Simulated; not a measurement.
Kinetic energies: the exact non-interacting value of the Kohn-Sham orbitals and orbital-free approximations, in hartree. Species: Rn [Rn]; Cd [Kr] 4d10 5s2; Hs+ [Rn] 5f14 6d5 7s2; Cd+ [Kr] 4d10 5s1; Xe [Xe]. Method: non-relativistic Kohn-Sham, PBE, spin-polarised, spherical densities, point nucleus; computed with a radial shooting solver on a logarithmic mesh with Libxc functionals. Every spin shell is full or empty, so the densities are truly spherical. Functionals are evaluated on that one density, not self-consistently.

functional           Rn       Cd      Hs+      Cd+       Xe
exact           21865.8  5464.79  37552.5  5464.50  7231.63
Thomas-Fermi      20883   5172.5    35984   5172.2   6856.5
von Weizsacker   7553.2   2301.4    12012   2301.5   2930.1
TF + vW/9         21722   5428.2    37319   5427.9   7182.1
TF + vW/5         22394   5632.8    38386   5632.5   7442.6
LC94              21874   5469.1    37569   5468.7   7235.7
revAPBEK          21908   5482.1    37618   5481.8   7251.5
Perdew 92         21724   5428.7    37321   5428.4   7182.7
Thakkar           21694   5434.9    37234   5434.5   7187.5
Pearson           21691   5414.5    37273   5414.1   7166.1
LKT               25254   6530.1    42895   6530.0   8577.5
PG1               24505   6302.3    41706   6302.3   8287.3
DePristo-Kress    21825   5460.5    37479   5460.2   7223.3
Ernzerhof         21766   5443.7    37386   5443.5   7201.2

Time and hardware: 5 timed runs behind this needed 0.32 to 0.54 s of wall time each (median 0.33 s), on one thread (processor not recorded).
